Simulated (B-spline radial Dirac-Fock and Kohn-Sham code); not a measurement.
**Ionisation of each subshell: Bh¹³⁺**

System: Bh¹³⁺ in the configuration [Rn] 5f8 (tabulated as the ground configuration, which this calculation does not bear out); nuclear rms radius 5.9733 fm (A = 270).

The run's input, task.json:

```json
{"items": [{
  "Z": 107,
  "q": 13,
  "cfg": [[1, 0, 2], [2, 0, 2], [2, 1, 6], [3, 0, 2], [3, 1, 6], [3, 2, 10], [4, 0, 2], [4, 1, 6], [4, 2, 10], [4, 3, 14], [5, 0, 2], [5, 1, 6], [5, 2, 10], [5, 3, 8], [6, 0, 2], [6, 1, 6]],
  "A": 270,
  "rrms": 5.9733,
  "do": ["binding"]
}]}
```

Command: `python xray_run.py task.json out`

Calculated with a radial atomic solver, using ΔSCF Dirac-Fock with Breit, self-energy and vacuum polarisation, finite nucleus, configuration average. Correlation energy is missing from these numbers. Energies are counted from the vacuum level.

All terms are in eV, carry their sign (relaxation lowers the binding energy) and add up to the binding energy; ⟨r⟩ is the mean radius of the orbital in the initial state.

```
  subshell  −ε (Koopmans)  relaxation    Gaunt  retardation      QED  binding energy  ⟨r⟩ (bohr)
    K (1s)       170498.0     -116.95  -917.72        89.22  -444.91        169107.7       0.011
   L1 (2s)        34315.3      -67.06  -122.88        10.30   -81.96         34053.7       0.044
L2 (2p1/2)        33283.5      -74.50  -203.40        15.97   -13.95         33007.6       0.035
L3 (2p3/2)        24887.8      -64.13  -115.67        30.22   -12.01         24726.2       0.047
   M1 (3s)         9365.8      -36.57   -26.31         2.41   -18.81          9286.5       0.116
M2 (3p1/2)         8884.5      -38.71   -42.37         2.56    -3.73          8802.3       0.108
M3 (3p3/2)         6860.3      -33.13   -23.48         6.47    -3.48          6806.7       0.130
M4 (3d3/2)         6124.1      -37.49   -18.27         1.91     1.14          6071.4       0.111
M5 (3d5/2)         5761.1      -35.83   -12.99         2.08     0.32          5714.6       0.117
   N1 (4s)         2840.2      -16.05    -6.70         0.62    -5.25          2812.8       0.248
N2 (4p1/2)         2610.3      -16.45   -10.82         0.60    -0.90          2582.7       0.245
N3 (4p3/2)         2037.8      -13.64    -5.37         1.67    -0.88          2019.6       0.285
N4 (4d3/2)         1680.7      -14.27    -3.45         0.30     0.37          1663.7       0.277
N5 (4d5/2)         1583.4      -13.52    -2.11         0.36     0.16               ?       0.288
N6 (4f5/2)         1114.5      -15.06    -0.40        -0.12     0.40          1099.3       0.269
N7 (4f7/2)         1086.7      -14.65     0.23        -0.11     0.30          1072.5       0.274
   O1 (5s)          906.5       -5.41    -1.74         0.15    -1.48           898.0       0.497
O2 (5p1/2)          804.2       -5.25    -2.76         0.13    -0.20           796.1       0.507
O3 (5p3/2)          644.6       -3.96    -1.24         0.44    -0.21           639.7       0.583
O4 (5d3/2)          491.0       -3.58    -0.60         0.04     0.13           487.0       0.620
O5 (5d5/2)          466.7       -3.27    -0.29         0.06     0.07           463.3       0.643
 O6,7 (5f)          286.7       -2.42     0.20        -0.04     0.09           284.6       0.745
   P1 (6s)          334.9       -0.87    -0.46         0.03    -0.41           333.1       0.976
P2 (6p1/2)          292.9       -0.83    -0.70         0.02    -0.05           291.3       1.023
P3 (6p3/2)          249.9       -0.52    -0.31         0.11    -0.05           249.2       1.168
```

Question: Which binding energy belongs in the row of N5 (4d5/2)?

Answer: 1568.3 eV, the sum of the terms in that row (to rounding).

For the deepest level, K (1s), the Breit terms make up -0.490 % of the binding energy, QED -0.263 % and orbital relaxation -0.069 %.

Spin-orbit splittings: 2p 8281.4 eV, 3p 1995.6 eV, 3d 356.8 eV, 4p 563.1 eV, 4d 95.41 eV, 4f 26.77 eV, 5p 156.4 eV, 5d 23.78 eV.

Going to the tabulated ground configuration of the next ion removes an electron from O6,7 (5f), computed at 284.6 eV. NIST lists 281 ± 3 eV as the ionisation energy of this species (theoretical), -3.56 eV from the computed value. Where a p, d or f shell is open in either ion the computed value averages over both j values and all terms, while the table refers to the lowest levels; that difference holds spin-orbit splitting (largest in heavy or highly charged ions), term energies where several electrons share open shells, and correlation, and it can reach 10 % or more.
